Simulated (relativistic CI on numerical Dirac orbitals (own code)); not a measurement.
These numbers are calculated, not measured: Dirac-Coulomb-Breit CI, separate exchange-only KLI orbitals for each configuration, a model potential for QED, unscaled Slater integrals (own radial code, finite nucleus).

CI space (outside the closed core [Ar] 3d10): 4s²4p⁶4d¹⁰4f¹², 4s²4p⁶4d¹⁰4f¹¹5s, 4s²4p⁶4d⁹4f¹³, 4s²4p⁶4d¹⁰4f¹⁰5s², 4s²4p⁶4d¹⁰4f¹¹5p, 4s²4p⁶4d⁸4f¹⁴, 4s²4p⁶4d¹⁰4f¹⁰5s5p, 4s²4p⁵4d¹⁰4f¹³, 4s²4p⁶4d¹⁰4f¹¹5d, 4s²4p⁶4d¹⁰4f¹⁰5p², 4s²4p⁶4d¹⁰4f¹⁰5s5d, 4s²4p⁶4d⁹4f¹¹5s², 4s²4p⁶4d⁹4f¹²5s, 4s²4p⁶4d¹⁰4f¹¹5f, 4s4p⁶4d¹⁰4f¹³, 4s²4p⁶4d¹⁰4f¹¹6s, 4s²4p⁴4d¹⁰4f¹⁴, 4s²4p⁶4d⁹4f¹²5p, 4s²4p⁶4d⁸4f¹³5s, 4s²4p⁶4d¹⁰4f¹¹6p, 4s²4p⁶4d¹⁰4f¹¹5g, 4s²4p⁶4d¹⁰4f¹¹6d, 4s²4p⁵4d⁹4f¹⁴, 4s²4p⁶4d⁸4f¹³5d, 4s²4p⁶4d¹⁰4f¹¹7s, 4s²4p⁵4d¹⁰4f¹²5s, 4p⁶4d¹⁰4f¹⁴, 4s4p⁶4d⁹4f¹⁴, 4s4p⁶4d¹⁰4f¹²5s, 4s²4p⁴4d¹⁰4f¹³5s, 4s4p⁵4d¹⁰4f¹⁴, 4s4p⁵4d¹⁰4f¹³5s, 4s4p⁶4d¹⁰4f¹²6s. Levels of other configurations are missing.

At this charge energies of transitions that change n are usually good to better than 1 %, and those within a shell (Δn = 0) to a few per cent. Terms inside the open d or f shell come out 10 to 20 % too wide with unscaled integrals.

Outline of the computed level scheme of Th XXXIII. Lowest level of each configuration: 4s²4p⁶4d¹⁰4f¹² ³H6 at 0.000 eV; 4s²4p⁶4d¹⁰4f¹¹5s ⁵I°8 at 160.031 eV.

Some strong electric-dipole decays among the lowest 45 levels: 4s²4p⁶4d¹⁰4f¹¹5s ³D°1 → 4s²4p⁶4d¹⁰4f¹² ¹D2 (4.9e+06 s⁻¹); 4s²4p⁶4d¹⁰4f¹¹5s ³P°2 → 4s²4p⁶4d¹⁰4f¹² ¹D2 (3.5e+06 s⁻¹); 4s²4p⁶4d¹⁰4f¹¹5s ³F°3 → 4s²4p⁶4d¹⁰4f¹² ¹D2 (3.0e+06 s⁻¹); 4s²4p⁶4d¹⁰4f¹¹5s ³D°3 → 4s²4p⁶4d¹⁰4f¹² ³F4 (2.5e+06 s⁻¹); 4s²4p⁶4d¹⁰4f¹¹5s ³D°2 → 4s²4p⁶4d¹⁰4f¹² ¹D2 (2.1e+06 s⁻¹); 4s²4p⁶4d¹⁰4f¹¹5s ³H°6 → 4s²4p⁶4d¹⁰4f¹² ³H6 (1.9e+06 s⁻¹); 4s²4p⁶4d¹⁰4f¹¹5s ³G°4 → 4s²4p⁶4d¹⁰4f¹² ³F4 (1.4e+06 s⁻¹); 4s²4p⁶4d¹⁰4f¹¹5s ³K°6 → 4s²4p⁶4d¹⁰4f¹² ³H5 (1.3e+06 s⁻¹).

LS names give the leading component of a level, which can be under half, so a name can repeat, a term be missing and a line seem to break the LS rules.

Time and hardware: the run behind this needed 17 s (wall time) on one thread (processor not recorded).
